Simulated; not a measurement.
## Molecular dynamics of Cl₂H₃NOSi

input.yaml

```yaml
crystal:
  periodic: [false, false, false]
  atoms:
    - { symbol: Si, position_ang: [-0.09047, -0.013604, 0.112481] }
    - { symbol: "N", position_ang: [0.02637, -0.100055, 1.82645] }
    - { symbol: H, position_ang: [-0.820024, 0.055822, 2.381267] }
    - { symbol: H, position_ang: [0.840348, 0.327929, 2.274861] }
    - { symbol: Cl, position_ang: [1.858273, -0.135363, -0.582297] }
    - { symbol: Cl, position_ang: [-0.937057, 1.714102, -0.648935] }
    - { symbol: O, position_ang: [-1.063401, -1.21958, -0.484989] }
    - { symbol: H, position_ang: [-0.845838, -2.098551, -0.123937] }
basis:
  gaussian: { orbitals: def2-SVP }
hamiltonian:
  xc: pbe
  dispersion: d4
md:
  timestep: 3.0
  n_steps: 40
  ensemble: nvt_langevin
  temperature: 700.0
  initial_velocities: maxwell_boltzmann
  seed: 890253
  friction: 0.02
```

Launched with:

```bash
$ dft run input.yaml --threads 2 --pin off --max-ram 3072MiB --backend cpu --events-out ev --progress --plain --runs-dir out
```

It starts from a relaxed structure.

Output, in part (step lines, the closing report, with atoms numbered from 0):

```
md step     0: t =     0.00 fs  T =   612.5 K  F+E_penalty+E_count = -36482.62276538 eV  E_kin = 0.633374 eV  (27 SCF iters)
[... lines left out ...]
Total energy: -36461.52410497 eV, -1339.9362963490 hartree
Atom 0 at    -0.886245     0.460222    -1.900260 Å, force     3.583507     1.029781     0.779563 eV/Å
Atom 1 at     3.136755     0.078331     0.564310 Å, force    -0.841571     0.061777    -0.620076 eV/Å
Atom 2 at   -38.389349   -21.621946    26.612072 Å, force    -0.000001     0.000001    -0.000002 eV/Å
Atom 3 at    26.197016    29.256533    54.353193 Å, force    -0.000002     0.000000    -0.000002 eV/Å
Atom 4 at     2.225304    -0.018355    -0.780054 Å, force     0.517228    -0.111815     0.239563 eV/Å
Atom 5 at    -1.231311     2.144177    -0.895090 Å, force    -0.147161     1.786357     0.922202 eV/Å
Atom 6 at    -2.047785    -0.398134    -2.256945 Å, force    -3.112001    -2.766106    -1.321242 eV/Å
Atom 7 at    10.035776   -25.131099    25.602249 Å, force     0.000002     0.000005    -0.000007 eV/Å
Dipole moment:     0.457677     0.522213    -1.921908 e Å
```

The steps, from the saved trajectory:

```tsv
time (fs)	T (K)	potential energy less start (eV)
0.0	612	0.000
3.0	725	0.267
6.0	489	1.230
9.0	759	1.464
12.0	13119	5.227
15.0	82557	14.190
18.0	150248	16.494
21.0	140219	21.532
24.0	153258	19.150
27.0	136535	19.230
30.0	121139	20.101
33.0	106559	19.996
36.0	92625	20.145
39.0	82047	20.692
42.0	72242	21.241
45.0	64682	21.477
48.0	58031	21.198
51.0	52602	20.836
54.0	47444	20.709
57.0	41453	20.987
60.0	36483	21.022
63.0	33470	20.568
66.0	30147	20.613
69.0	26876	21.023
72.0	23503	21.288
75.0	21990	21.271
78.0	19229	21.066
81.0	17596	20.811
84.0	16075	20.754
87.0	13514	21.032
90.0	12740	21.281
93.0	11845	21.117
96.0	10539	20.874
99.0	10178	20.875
102.0	8713	21.035
105.0	7718	21.163
108.0	6923	21.185
111.0	5797	21.097
114.0	5808	20.997
117.0	5329	21.002
120.0	4696	21.099
```

The run went to its last step. The temperature shot up to 150000 K, far beyond the bath's, so the integration failed: the time step of 3 fs is too long for the fastest motions that this run met, and the later frames carry no physical meaning.

Parted: Si1–N2 1.72 → 4.73 Å, Si1–Cl5 2.07 → 3.34 Å, N2–H3 1.02 → 53.61 Å, N2–H4 1.02 → 65.39 Å, O7–H8 0.97 → 39.16 Å. Joined: N2–Cl5 3.03 → 1.63 Å. It ends as ClN + ClOSi + H + H + H. Pairs count as bonded within 1.25 times the sum of covalent radii (0.12 Å more for H–H).

Last frame:

```xyz
8
Properties=species:S:1:pos:R:3
Si -0.886 0.460 -1.900
N 3.137 0.078 0.564
H -38.389 -21.622 26.612
H 26.197 29.256 54.353
Cl 2.225 -0.018 -0.780
Cl -1.231 2.144 -0.895
O -2.048 -0.398 -2.257
H 10.036 -25.131 25.602
```

Time of the run: 4 min on 2 threads of Arm Neoverse V1, on a shared host, peak memory 0.18 GiB.
